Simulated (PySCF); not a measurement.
benzoquinone (C₆H₄O₂), SMILES O=C1C=CC(=O)C=C1. Heavy atoms are numbered as in [O:1]=[C:2]1[CH:3]=[CH:4][C:5](=[O:6])[CH:7]=[CH:8]1. Hydrogens are named by the atom that carries them.

The structure is a stationary point at PBE0-D3(BJ)/def2-SVP.

Level of theory: PBE/def2-TZVP run with PySCF.

ESP charges are fitted to the potential on shells at 1.4 to 2.0 van der Waals radii. Atomic charges (e), one atom of each kind:

| atom | ESP fit | Löwdin | meta-Löwdin | IAO | Mulliken |
|---|---|---|---|---|---|
| O1 | -0.46 | 0.19 | [?] | -0.37 | -0.22 |
| C2 | 0.61 | -0.33 | [?] | 0.34 | 0.24 |
| C3 (CH) | -0.24 | -0.08 | [?] | -0.16 | -0.14 |
| H on C3 | 0.17 | 0.16 | [?] | 0.18 | 0.13 |

Question: What belongs in the gaps? (The exact figures need the calculation; the answer reports its results.)

Answer: 
- O1, meta-Löwdin: -0.36
- C2, meta-Löwdin: 0.33
- C3 (CH), meta-Löwdin: -0.13
- H on C3, meta-Löwdin: 0.14

Question: Give the Mayer and Wiberg (Löwdin basis) orders of the bonds. (Estimate from the structure and the level; the computed values follow.)

Answer: 
| bond | Mayer | Wiberg |
|---|---|---|
| O1–C2 | 1.99 | 2.57 |
| C2–C3 | 1.04 | 1.19 |
| C3–C4 | 1.65 | 1.92 |
| C4–C5 | 1.04 | 1.19 |
| C5–O6 | 1.99 | 2.57 |
| C5–C7 | 1.04 | 1.19 |
| C2–C8 | 1.04 | 1.19 |
| C7–C8 | 1.65 | 1.92 |
